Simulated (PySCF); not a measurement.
Members of one series of related molecules.

All values: PBE0/pcSseg-1 (PySCF) at GFN2-xTB geometries, gas phase, one conformer each.

Question: Rank by the highest Hirshfeld charge on any atom, highest value first.
A. `CC(=O)N(C)[SiH2]CC#N`
B. `CC(=O)N(C)[SiH2]O[SiH3]`
C. `COC[SiH2]N(C)C(C)=O`
D. `CC(=O)N(C)[SiH3]`
E. `CC(=O)N(C)[SiH2]C[SiH3]`

Answer: B (+0.402 e), A (+0.374 e), E (+0.354 e), C (+0.339 e), D (+0.328 e).

Question: Rank by LUMO energy, highest first.
A. `CC(=O)N(C)[SiH2]CC#N`
B. `CCO[SiH2]N(C)C(C)=O`
C. `CC(=O)N(C)[SiH2]O[SiH3]`
D. `C=N[SiH2]N(C)C(C)=O`
E. `C=CC[SiH2]N(C)C(C)=O`

Answer: B (0.64 eV), C (0.42 eV), E (0.27 eV), A (0.01 eV), D (-0.62 eV).

Question: Rank by HOMO–LUMO gap, lowest first.
A. `CC(=O)N(C)[SiH2]O[SiH3]`
B. `C=CC[SiH2]N(C)C(C)=O`
C. `N(C)([SiH2]N=C)C(=O)C`
D. `CC(=O)N(C)[SiH2]N[SiH3]`
E. `CC(N(C)[SiH2]C1CC1)=O`

Answer: C (6.19 eV), B (7.25 eV), D (7.42 eV), E (7.73 eV), A (7.86 eV).

All values together:

| SMILES | change | formula | μ (D) | HOMO (eV) | LUMO (eV) | lowest IAO charge (e) | highest IAO charge (e) | lowest Hirshfeld charge (e) | highest Hirshfeld charge (e) |
| --- | --- | --- | --- | --- | --- | --- | --- | --- | --- |
| CC(=O)N(C)[SiH3] | parent | C3H9NOSi | 3.61 | -7.45 | 0.45 | -0.505 (O) | +0.750 (Si) | -0.259 (O) | +0.328 (Si) |
| CCO[SiH2]N(C)C(C)=O | H on Si replaced by OC2H5 | C5H13NO2Si | 3.07 | -7.32 | 0.64 | -0.656 (O) | +1.098 (Si) | -0.262 (O) | +0.396 (Si) |
| CC(=O)N(C)[SiH2]O[SiH3] | H on Si replaced by OSiH3 | C3H11NO2Si2 | 3.29 | -7.44 | 0.42 | -0.903 (O) | +1.111 (Si) | -0.308 (O) | +0.402 (Si) |
| COC[SiH2]N(C)C(C)=O | H on Si replaced by CH2OCH3 | C5H13NO2Si | 3.87 | -6.72 | 0.43 | -0.500 (O) | +0.867 (Si) | -0.252 (O) | +0.339 (Si) |
| CC(=O)N(C)[SiH2]N | H on Si replaced by NH2 | C3H10N2OSi | 3.28 | -6.94 | 0.53 | -0.851 (N) | +1.006 (Si) | -0.317 (N) | +0.409 (Si) |
| CC(=O)N(C)[SiH2]CC#N | H on Si replaced by CH2CN | C5H10N2OSi | 3.08 | -7.73 | 0.01 | -0.586 (C) | +0.914 (Si) | -0.248 (O/N) | +0.374 (Si) |
| CC(=O)N(C)[SiH2]C[SiH3] | H on Si replaced by CH2SiH3 | C4H13NOSi2 | 3.77 | -7.36 | 0.33 | -0.833 (C) | +0.883 (Si) | -0.260 (O) | +0.354 (Si) |
| C=CC[SiH2]N(C)C(C)=O | H on Si replaced by allyl | C6H13NOSi | 3.25 | -6.98 | 0.27 | -0.547 (C) | +0.891 (Si) | -0.259 (O) | +0.361 (Si) |
| CC(=O)N(C)[SiH2]N[SiH3] | H on Si replaced by NHSiH3 | C3H12N2OSi2 | 3.37 | -7.24 | 0.17 | -0.939 (N) | +1.002 (Si) | -0.333 (N) | +0.382 (Si) |
| CC(=O)N(C)[SiH2]C1CC1 | H on Si replaced by cPr | C6H13NOSi | 3.29 | -7.29 | 0.44 | -0.511 (O) | +0.890 (Si) | -0.255 (O) | +0.352 (Si) |
| C=N[SiH2]N(C)C(C)=O | H on Si replaced by N=CH2 | C4H10N2OSi | 2.05 | -6.81 | -0.62 | -0.522 (N) | +0.997 (Si) | -0.271 (O) | +0.376 (Si) |

Conformers: `[CH3:1][C:2](=[O:3])[N:4]([CH3:5])[SiH3:6]` with C1–C2–N4–C5 0°; `[CH3:1][CH2:2][O:3][SiH2:4][N:5]([CH3:6])[C:7]([CH3:8])=[O:9]` with C1–C2–O3–Si4 -63°, C2–O3–Si4–N5 -174°, O3–Si4–N5–C6 0°, Si4–N5–C7–C8 180°; `[CH3:1][C:2](=[O:3])[N:4]([CH3:5])[SiH2:6][O:7][SiH3:8]` with C1–C2–N4–C5 0°, C2–N4–Si6–O7 180°, N4–Si6–O7–Si8 180°; `[CH3:1][O:2][CH2:3][SiH2:4][N:5]([CH3:6])[C:7]([CH3:8])=[O:9]` with C1–O2–C3–Si4 -66°, O2–C3–Si4–N5 -161°, C3–Si4–N5–C6 -3°, Si4–N5–C7–C8 -179°; `[CH3:1][C:2](=[O:3])[N:4]([CH3:5])[SiH2:6][NH2:7]` with C1–C2–N4–C5 0°, C2–N4–Si6–N7 -128°, N4–Si6–N7–H -169° and 57°; `[CH3:1][C:2](=[O:3])[N:4]([CH3:5])[SiH2:6][CH2:7][C:8]#[N:9]` with C1–C2–N4–C5 1°, C2–N4–Si6–C7 -67°, N4–Si6–C7–C8 -18°; `[CH3:1][C:2](=[O:3])[N:4]([CH3:5])[SiH2:6][CH2:7][SiH3:8]` with C1–C2–N4–C5 -1°, C2–N4–Si6–C7 -71°, N4–Si6–C7–Si8 -174°; `[CH2:1]=[CH:2][CH2:3][SiH2:4][N:5]([CH3:6])[C:7]([CH3:8])=[O:9]` with C1–C2–C3–Si4 102°, C2–C3–Si4–N5 47°, C3–Si4–N5–C6 -109°, Si4–N5–C7–C8 179°; `[CH3:1][C:2](=[O:3])[N:4]([CH3:5])[SiH2:6][NH:7][SiH3:8]` with C1–C2–N4–C5 -1°, C2–N4–Si6–N7 -69°, N4–Si6–N7–Si8 -167°; `[CH3:1][C:2](=[O:3])[N:4]([CH3:5])[SiH2:6][CH:7]1[CH2:8][CH2:9]1` with C1–C2–N4–C5 -1°, C2–N4–Si6–C7 -69°, N4–Si6–C7–C8 -153°; `[CH2:1]=[N:2][SiH2:3][N:4]([CH3:5])[C:6]([CH3:7])=[O:8]` with C1–N2–Si3–N4 125°, N2–Si3–N4–C5 110°, Si3–N4–C6–C7 180°.

Give the shifts from the parent, `CC(=O)N(C)[SiH3]`.

| SMILES | change in μ (D) | change in HOMO (eV) | change in LUMO (eV) |
| --- | --- | --- | --- |
| CCO[SiH2]N(C)C(C)=O | -0.54 | +0.13 | +0.19 |
| CC(=O)N(C)[SiH2]O[SiH3] | -0.32 | +0.01 | -0.03 |
| COC[SiH2]N(C)C(C)=O | +0.26 | +0.73 | -0.02 |
| CC(=O)N(C)[SiH2]N | -0.33 | +0.51 | +0.08 |
| CC(=O)N(C)[SiH2]CC#N | -0.53 | -0.28 | -0.44 |
| CC(=O)N(C)[SiH2]C[SiH3] | +0.16 | +0.09 | -0.12 |
| C=CC[SiH2]N(C)C(C)=O | -0.36 | +0.47 | -0.18 |
| CC(=O)N(C)[SiH2]N[SiH3] | -0.24 | +0.21 | -0.28 |
| CC(=O)N(C)[SiH2]C1CC1 | -0.32 | +0.16 | -0.01 |
| C=N[SiH2]N(C)C(C)=O | -1.56 | +0.64 | -1.07 |

Cost: 11 timed runs behind this (PBE0/pcSseg-1 NMR shielding; inputs of 15 to 22 atoms) needed 31 s to 2.4 min of wall time each (median 1.8 min), on one thread of various AMD EPYC, Arm Neoverse and Intel Xeon processors. The hosts were shared with other jobs.
